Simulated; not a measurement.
Problem. The thorium ion Th+, 89 electrons, occupied as [Rn] 5f0.5 6d1 7s1.5 (fractional occupations, a model configuration). Method: Dirac Kohn-Sham, PBEsol, spin-unpolarised, spherical densities, finite nucleus; open shells are shared between the two j in proportion to 2j + 1; Fermi nuclear charge, rms radius 5.7848 fm; computed with a radial shooting solver on a logarithmic mesh with Libxc functionals. Some entries of the table are withheld. Estimate them.

| orbital | occ. | eigenvalue (hartree) | <1/r> (bohr^-1) |
|---|---|---|---|
| 1s1/2 | 2 | -4028.957 | 117.8 |
| 2s1/2 | 2 | -746.5147 | 29.65 |
| 2p1/2 | 2 | -720.0588 | (1) |
| 2p3/2 | 4 | -593.9795 | (2) |
| 3s1/2 | 2 | -187.1756 | 10.81 |
| 3p1/2 | 2 | -174.9967 | 10.73 |
| 3p3/2 | 4 | -146.1239 | 8.774 |
| 3d3/2 | 4 | -126.4055 | 8.678 |
| 3d5/2 | 6 | -120.4771 | 8.274 |
| 4s1/2 | 2 | -47.15031 | 4.631 |
| 4p1/2 | 2 | -41.67378 | 4.524 |
| 4p3/2 | 4 | -34.22942 | 3.849 |
| 4d3/2 | 4 | -25.38637 | 3.667 |
| 4d5/2 | 6 | -24.00888 | 3.525 |
| 4f5/2 | 6 | -12.40562 | 3.248 |
| 4f7/2 | 8 | -12.05445 | 3.195 |
| 5s1/2 | 2 | -10.50687 | 2.036 |
| 5p1/2 | 2 | -8.41639 | (3) |
| 5p3/2 | 4 | -6.70868 | (4) |
| 5d3/2 | 4 | -3.63998 | 1.450 |
| 5d5/2 | 6 | -3.38946 | 1.398 |
| 6s1/2 | 2 | -1.87139 | 0.8593 |
| 6p1/2 | 2 | -1.27311 | 0.7602 |
| 6p3/2 | 4 | -0.98916 | 0.6601 |
| 7s1/2 | 1.5 | -0.35060 | 0.3317 |
| 5f5/2 | 0.214286 | -0.34058 | (5) |
| 6d3/2 | 0.4 | -0.32878 | 0.4405 |
| 5f7/2 | 0.285714 | -0.31750 | (6) |
| 6d5/2 | 0.6 | -0.30780 | 0.4213 |

Solution. 
(1) 2p1/2 <1/r> (bohr^-1): 29.63
(2) 2p3/2 <1/r> (bohr^-1): 22.21
(3) 5p1/2 <1/r> (bohr^-1): 1.924
(4) 5p3/2 <1/r> (bohr^-1): 1.677
(5) 5f5/2 <1/r> (bohr^-1): 0.8381
(6) 5f7/2 <1/r> (bohr^-1): 0.8156

Run time: the calculation behind this needed 0.22 s of wall time on one thread (processor not recorded).
